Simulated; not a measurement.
All-electron atom: Cm3+ in [Rn] 5f7.

Method: scalar-relativistic Kohn-Sham, PBE, spin-unpolarised, spherical densities, point nucleus; computed with a radial shooting solver on a logarithmic mesh with Libxc functionals.

Energy parts (eV):
| part | energy |
|---|---|
| total | -849654.73 |
| kinetic | 1020817.43 |
| electron-nucleus | -2168151.24 |
| Hartree | 311539.98 |
| exchange-correlation | -13860.90 |

Orbitals (lengths in bohr, moments of r in powers of bohr; r(90%) holds 90 % of the orbital's charge):
orbital  occ.  eigenvalue (eV)  r(90%)      <r>       <r^4>      <r^2>
1s          2        -129010.1  0.0238  0.01277   1.547e-07  0.0002308
2s          2        -24544.17  0.0840  0.05363  0.00002075   0.003430
2p          6        -20048.58  0.0830  0.05065  0.00001985   0.003149
3s          2        -6302.179   0.204   0.1385   0.0007306    0.02199
3p          6        -5068.094   0.215   0.1439   0.0009045    0.02404
3d         10        -4073.940   0.203   0.1312   0.0007025    0.02010
4s          2        -1666.333   0.427   0.2986     0.01444     0.1006
4p          6        -1264.331   0.467   0.3237     0.02056     0.1189
4d         10        -886.2182   0.495   0.3351     0.02549     0.1291
4f         14        -494.2900   0.505   0.3275     0.02738     0.1250
5s          2        -398.2923   0.863   0.6128      0.2459     0.4196
5p          6        -271.4708   0.983   0.6924      0.4115     0.5378
5d         10        -145.0469    1.17   0.8045      0.8118     0.7347
5f          7         -30.7015    1.91    1.199       6.082      1.739
6s          2         -80.1024    1.90    1.339       5.714      2.001
6p          6         -49.6542    2.37    1.651       13.70      3.054

The highest occupied level is 5f at -30.702 eV. The density falls to 0.001 e/bohr^3 at r = 3.44 bohr. Summed over all electrons, <r^2> = 50.28 bohr^2, which gives a Langevin (diamagnetic) susceptibility term of -39.8 x 10^-6 cm^3/mol.

Run time: the run behind this took 0.15 s (wall time) on one thread (processor not recorded).
